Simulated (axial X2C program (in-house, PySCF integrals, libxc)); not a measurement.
# Which molecule has these constants?

All values come from calculations with an in-house all-electron X2C program for linear molecules (integrals from PySCF), spin-free (one-electron X2C) or two-component (2c: spin–orbit coupling with atomic mean-field Coulomb and Gaunt terms, which also bring small scalar terms), in Dyall basis sets with cores contracted in-house; open shells are unrestricted.

A two-component CCSD(T) calculation in a Dyall 3-zeta basis gave Re = 1.236 Å, ωe = 2348.3 cm⁻¹, De = 3.62 eV, Ω = 0.

Which molecule is it?
A. InH
B. NhH
C. BH
D. GaH
E. AlH

C. The others have GaH 1.661 Å and 1606.9 cm⁻¹ (Ω = 0); NhH 1.782 Å and 1394.6 cm⁻¹ (Ω = 0); AlH 1.657 Å and 1677.4 cm⁻¹ (Ω = 0); InH 1.841 Å and 1461.6 cm⁻¹ (Ω = 0).

Frozen shells (counts by l): BH B 1s, H none, 4 electrons correlated; GaH Ga 3s2p, H none, 14 electrons correlated; NhH Nh 6s5p3d2f, H none, 14 electrons correlated; AlH Al 2s1p, H none, 4 electrons correlated; InH In 4s3p1d, H none, 14 electrons correlated. Coupled cluster in natural virtuals with an MP2 remainder. Where the outer core of a metal is frozen, bonds come out longer and ionisation energies lower.

Each entry is the lowest single determinant of a limited PBE0 search at one distance. De goes to single-determinant-based atoms at the same level (for ions the charge split of lowest energy) and is withheld (n/a) where an atom does not fit its ground term or J level. Main or longest-lived isotopes.

Timing: 5 timed runs behind this (inputs of 2 atoms) took 2.1 s to 5.9 min of wall time each (median 50 s), on 1 to 2 threads of Intel Xeon at 2.3 GHz (where recorded). Some hosts were shared with other jobs.
